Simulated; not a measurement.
Species: Ni XIII. Configuration: [Ne] 3s2 3p4 (the NIST ground configuration). Method: non-relativistic Kohn-Sham, PBE, spin-polarised, spherical densities, point nucleus; open shells are filled with parallel spins first; computed with a radial shooting solver on a logarithmic mesh with Libxc functionals.

Unscreened Slater integrals over Kohn-Sham orbitals (eV). They are taken over the spin-up orbitals. Empty in this configuration: 3d.

F0(3p,3p): 37.589
F2(3p,3p): 19.119
F0(3p,3s): 37.372
G1(3p,3s): 24.698
F0(3p,2p): 50.102
F2(3p,2p): 11.568
G0(3p,2p): 4.6258
G2(3p,2p): 4.9537
F0(3p,3d): 38.586
F2(3p,3d): 18.980
G1(3p,3d): 21.649
G3(3p,3d): 14.078
F0(3s,3s): 37.222
F0(3s,2p): 48.968
G1(3s,2p): 4.6492
F0(3s,3d): 38.381
G2(3s,3d): 16.544
F0(2p,2p): 115.37
F2(2p,2p): 54.593
F0(2p,3d): 52.074
F2(2p,3d): 13.568
G1(2p,3d): 11.578
G3(2p,3d): 6.6290
F0(3d,3d): 40.315
F2(3d,3d): 20.516
F4(3d,3d): 13.195

Derived for the open shells (J is the average intra-shell exchange parameter used in DFT+U). 3p: J = F2/5 = 3.824 eV; in LS coupling 1D lies 6 F2/25 = 4.588 eV above 3P.

The calculation behind this took 0.1 s of wall time on one thread (processor not recorded).
